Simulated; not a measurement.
Reaction (formal exchange of groups at the Si–O bond): `N[SiH](O)Br` + `CF` → `N[SiH](Br)CF` + H₂O

Isolated molecules relaxed with PBE0-D4/def2-TZVP; ΔE leaves out vibrations. CBS: MP2 limit from def2 TZ/QZ plus the TZ coupled-cluster correction, frozen cores. This one scheme is used for every species. DFT in def2-TZVPP. B3LYP here is the variant with VWN-RPA as its local correlation; programs differ in this. For Br outer-core shells are correlated without core-valence functions, which leaves a few kJ/mol of doubt a bond. Scalar relativity is left out up to krypton. One conformer a species, not always the lowest.

Q: Is it downhill or uphill in electronic energy at CCSD(T)/CBS, and by how much? (Best estimate.)

A: Computed: Uphill: ΔE = +122.5 kJ/mol.

Q: What do these levels give: PBE-D4, PBE0-D4, B3LYP-D4, ωB97M-V, B2PLYP, r2SCAN, B3LYP, CCSD/def2-TZVPP, SCS-MP2/def2-QZVPP, HF/CBS(def2), MP2/CBS(def2), CCSD/CBS(def2)? (Best estimate.)

A: the program gave: PBE-D4 111.2, PBE0-D4 116.9, B3LYP-D4 123.2, ωB97M-V 122.9, B2PLYP 129.1, r2SCAN 125.1, B3LYP 127.9, CCSD/def2-TZVPP 127.1, SCS-MP2/def2-QZVPP 129.1, HF/CBS(def2) 145.4, MP2/CBS(def2) 125.6, CCSD/CBS(def2) 125.0 kJ/mol.

Largest T1 diagnostic among the species: 0.009.

The D4 term adds −4.8 kJ/mol with B3LYP and −2.8 kJ/mol with PBE0; it sums over pairs of atoms, weighted by their polarisabilities, and B3LYP, whose exchange is more repulsive, gets the larger term. In def2-TZVPP, CCSD(T) changes the Hartree–Fock value by −19.8 kJ/mol (the triples alone add −2.5 kJ/mol) and MP2 changes it by −16.7 kJ/mol.

Wall times of runs on species here (3 to 10 atoms): PBE-D4/def2-TZVPP single point (4 runs), 0.25 to 2.5 s each on 2 to 4 threads; B97M-V/def2-TZVPP single point (3 runs), 0.55 to 3 s each on 2 to 4 threads; CCSD(T)/def2-QZVPP single point (2 runs), 1.4 to 16 s each on 2 threads; CCSD(T)/def2-TZVPP single point (4 runs), 0.3 s to 4 min each on 2 to 4 threads. They ran on Arm Neoverse V2 or Intel Xeon Platinum 8581C (where recorded). Some hosts were shared, and the program was a development build.
